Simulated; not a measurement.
Two members of one family (Series AuX(CO)), computed with an electronic-structure code in the gas phase; def2 core potentials for Au, no spin–orbit coupling. The two geometries come from different levels. Binding counts from free atoms in the multiplicity of their measured ground term, without zero-point energy. Names give formal oxidation states. The structures are stationary points that may keep the symmetry of their start.

First: Au(CO)Me (singlet, charge 0, PBE0-D4/def2-SVP geometry).

```xyz
7

Au   -0.2819    0.0570    0.5447
C    -1.1879    0.2363    2.2772
O    -1.7129    0.3388    3.2751
C     0.6595   -0.1310   -1.2625
H     1.3960   -0.9501   -1.2408
H     1.1922    0.7964   -1.5294
H    -0.0650   -0.3476   -2.0643
```

```tsv
level	HOMO (eV)	LUMO (eV)	gap (eV)	binding per atom (eV)
PBE-D4/def2-SVP	-6.36	-2.75	3.60	4.23
PBE-D4/def2-TZVPD	-6.45	-2.86	3.59	4.22
PBE0-D4/def2-SVP	-7.36	-1.86	5.50	4.08
PBE0-D4/def2-TZVP	-7.41	-1.88	5.53	4.07
BHLYP-D4/def2-TZVP	-8.26	-0.92	7.34	3.84
```

Metal–donor distances: 2 × C 1.96 to 2.05 Å.

Second: Au(CO)(SiH3) (singlet, charge 0, PBE-D4/def2-SVP geometry).

```xyz
7

Au    0.031   -0.197   -0.865
C    -0.373   -0.540   -2.816
O    -0.805   -0.680   -3.868
Si    0.249    0.271    1.476
H     1.139    1.465    1.730
H     0.845   -0.893    2.232
H    -1.086    0.573    2.112
```

Question: Estimate how these quantities change from the first to the second (second minus first).

Answer: 
```tsv
level	Δ HOMO (eV)	Δ LUMO (eV)	Δ gap (eV)	Δ binding per atom (eV)
PBE-D4/def2-SVP	-0.14	-0.51	-0.37	-0.55
PBE-D4/def2-TZVPD	-0.12	-0.52	-0.41	-0.54
PBE0-D4/def2-SVP	-0.05	-0.53	-0.48	-0.53
PBE0-D4/def2-TZVP	-0.02	-0.54	-0.52	-0.52
BHLYP-D4/def2-TZVP	0.09	-0.52	-0.61	-0.45
```

Metal–donor distances: 1 × C 2.02 Å, 1 × Si 2.40 Å.

Run times: 18 timed runs behind this (inputs of 7 atoms) took 0.5 to 20 s of wall time each (median 1.4 s), on 4 threads of Arm Neoverse V2 or Intel Xeon Platinum 8488C. Of these: PBE-D4/def2-SVP single point (2 runs), 0.5 to 0.6 s each; BHLYP-D4/def2-TZVP single point (2 runs), 1.1 to 1.3 s each; PBE-D4/def2-TZVPD single point (4 runs), 1.1 to 20 s each; PBE0-D4/def2-SVP relaxation, 14 s. The times give a sense of scale, and aren't a controlled comparison. The hosts were shared, and the program was a development build.
